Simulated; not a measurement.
Program: an electronic-structure code.

Input:

```yaml
crystal:
  periodic: [false, false, false]
  atoms:
    - { symbol: W, position_ang: [-0.057099, -0.177776, 0.117137] }
    - { symbol: H, position_ang: [-0.319423, 0.268864, 1.749462] }
    - { symbol: O, position_ang: [1.713632, -0.449158, 0.822487] }
    - { symbol: H, position_ang: [2.19692, 0.359185, 1.052401] }
    - { symbol: O, position_ang: [0.64265, 1.61364, -0.019592] }
    - { symbol: H, position_ang: [0.281101, 2.132202, -0.756298] }
    - { symbol: O, position_ang: [-1.954421, -0.164258, 0.307575] }
    - { symbol: H, position_ang: [-2.397626, -0.205132, 1.164779] }
    - { symbol: O, position_ang: [0.027619, -2.064179, 0.06563] }
    - { symbol: H, position_ang: [0.851226, -2.572648, 0.103686] }
    - { symbol: F, position_ang: [-0.497179, 0.181061, -1.712569] }
magnetization:
  spin_polarized: true
  initial_magnetization: 1
basis:
  gaussian: { orbitals: def2-SVP }
hamiltonian:
  xc: b3lyp
neb:
  order_check: false
  images: 7
  f_tol: 0.05
  max_iterations: 8
  final_atoms:
    - { symbol: W, position_ang: [-0.694758, -0.33938146, -0.40342389] }
    - { symbol: H, position_ang: [1.7997191, 0.91553768, 0.77985907] }
    - { symbol: O, position_ang: [2.473868, 0.23705352, 0.95275345] }
    - { symbol: H, position_ang: [2.34813695, 0.04880059, 1.89318313] }
    - { symbol: O, position_ang: [-0.12821318, 1.34249479, 0.30472556] }
    - { symbol: H, position_ang: [-0.48027696, 2.10708855, -0.19926239] }
    - { symbol: O, position_ang: [-2.46830568, -0.2101472, 0.22017897] }
    - { symbol: H, position_ang: [-2.54619864, -0.21480085, 1.1972013] }
    - { symbol: O, position_ang: [-0.41361716, -2.1688058, -0.19635894] }
    - { symbol: H, position_ang: [0.2436694, -2.68765137, 0.28551004] }
    - { symbol: F, position_ang: [0.35337617, -0.10838745, -1.93966831] }
  initial_path:
    images:
      - { positions_ang: [[-0.057099, -0.177776, 0.117137], [-0.319423, 0.268864, 1.749462], [1.713632, -0.449158, 0.822487], [2.19692, 0.359185, 1.052401], [0.64265, 1.61364, -0.019592], [0.281101, 2.132202, -0.756298], [-1.954421, -0.164258, 0.307575], [-2.397626, -0.205132, 1.164779], [0.027619, -2.064179, 0.06563], [0.851226, -2.572648, 0.103686], [-0.497179, 0.181061, -1.712569]] }
      - { positions_ang: [[-0.04235176, -0.13178618, 0.08837081], [-0.04797619, 0.19498542, 1.7528529], [1.76118818, -0.3333094, 0.86257536], [2.21224437, 0.03669608, 1.02503698], [0.47381045, 1.6965299, -0.00138254], [0.04505732, 2.17164058, -0.7313689], [-1.95022005, -0.13011702, 0.22428814], [-2.36956579, -0.2000848, 1.10097629], [0.02983629, -2.03134251, 0.03694717], [0.74141477, -2.50106697, 0.28260255], [-0.36603759, 0.14965589, -1.74620078]] }
      - { positions_ang: [[-0.02760451, -0.08579636, 0.05960463], [0.22347062, 0.12110684, 1.75624381], [1.80874436, -0.21746079, 0.90266372], [2.22756874, -0.28579284, 0.99767297], [0.3049709, 1.77941979, 0.01682692], [-0.19098637, 2.21107916, -0.7064398], [-1.9460191, -0.09597603, 0.14100129], [-2.34150559, -0.1950376, 1.03717359], [0.03205358, -1.99850601, 0.00826434], [0.63160354, -2.42948593, 0.46151911], [-0.23489618, 0.11825079, -1.77983255]] }
      - { positions_ang: [[-0.01285727, -0.03980654, 0.03083844], [0.49491743, 0.04722826, 1.75963471], [1.85630054, -0.10161219, 0.94275207], [2.24289311, -0.60828176, 0.97030895], [0.13613135, 1.86230969, 0.03503638], [-0.42703005, 2.25051773, -0.6815107], [-1.94181815, -0.06183505, 0.05771443], [-2.31344538, -0.1899904, 0.97337088], [0.03427086, -1.96566952, -0.02041849], [0.5217923, -2.3579049, 0.64043566], [-0.10375477, 0.08684568, -1.81346433]] }
      - { positions_ang: [[0.00188998, 0.00618328, 0.00207225], [0.76636424, -0.02665032, 1.76302562], [1.90385673, 0.01423641, 0.98284043], [2.25821748, -0.93077069, 0.94294494], [-0.03270819, 1.94519958, 0.05324584], [-0.66307373, 2.28995631, -0.6565816], [-1.9376172, -0.02769407, -0.02557243], [-2.28538517, -0.1849432, 0.90956817], [0.03648815, -1.93283303, -0.04910133], [0.41198107, -2.28632387, 0.81935221], [0.02738664, 0.05544058, -1.84709611]] }
      - { positions_ang: [[-0.17227202, -0.08020791, -0.09930178], [1.02470296, 0.20889668, 1.51723398], [2.04635955, 0.06994069, 0.97531869], [2.28069735, -0.68587787, 1.18050449], [-0.05658444, 1.79452339, 0.11611577], [-0.61737454, 2.24423937, -0.5422518], [-2.07028932, -0.07330735, 0.03586542], [-2.35058854, -0.19240761, 0.98147645], [-0.07603817, -1.99182622, -0.08591573], [0.36990315, -2.38665574, 0.68589167], [0.10888402, 0.01448357, -1.87023916]] }
      - { positions_ang: [[-0.34643401, -0.16659909, -0.20067582], [1.28304167, 0.44444368, 1.27144234], [2.18886236, 0.12564497, 0.96779694], [2.30317722, -0.44098505, 1.41806404], [-0.08046069, 1.64384719, 0.1789857], [-0.57167535, 2.19852243, -0.42792199], [-2.20296144, -0.11892063, 0.09730327], [-2.41579191, -0.19987202, 1.05338473], [-0.1885645, -2.05081941, -0.12273013], [0.32782524, -2.48698762, 0.55243113], [0.1903814, -0.02647344, -1.89338221]] }
      - { positions_ang: [[-0.520596, -0.25299028, -0.30204985], [1.54138038, 0.67999068, 1.0256507], [2.33136518, 0.18134924, 0.9602752], [2.32565708, -0.19609223, 1.65562359], [-0.10433693, 1.49317099, 0.24185563], [-0.52597615, 2.15280549, -0.31359219], [-2.33563356, -0.16453392, 0.15874112], [-2.48099527, -0.20733644, 1.12529302], [-0.30109083, -2.1098126, -0.15954453], [0.28574732, -2.5873195, 0.41897059], [0.27187878, -0.06743044, -1.91652526]] }
      - { positions_ang: [[-0.694758, -0.33938146, -0.40342389], [1.7997191, 0.91553768, 0.77985907], [2.473868, 0.23705352, 0.95275345], [2.34813695, 0.04880059, 1.89318313], [-0.12821318, 1.34249479, 0.30472556], [-0.48027696, 2.10708855, -0.19926239], [-2.46830568, -0.2101472, 0.22017897], [-2.54619864, -0.21480085, 1.1972013], [-0.41361716, -2.1688058, -0.19635894], [0.2436694, -2.68765137, 0.28551004], [0.35337617, -0.10838745, -1.93966831]] }
```

Command:

```bash
$ dft run input.yaml --threads 4 --pin off --max-ram 5120MiB --backend cpu --events-out ev --progress --plain --runs-dir out
```

Task: What does the program answer?

Result: The input was rejected before any iteration.

```
Error: a molecule whose nuclei and cores have a total charge of 60 cannot have a net charge of 0 together with 1 unpaired electrons
```

The B3LYP/def2-SVP path search behind this (11 atoms in its input) lasted 0.03 s of wall time on 4 threads of Arm Neoverse V1. The host was shared, so the time is rough. The program was a development build.
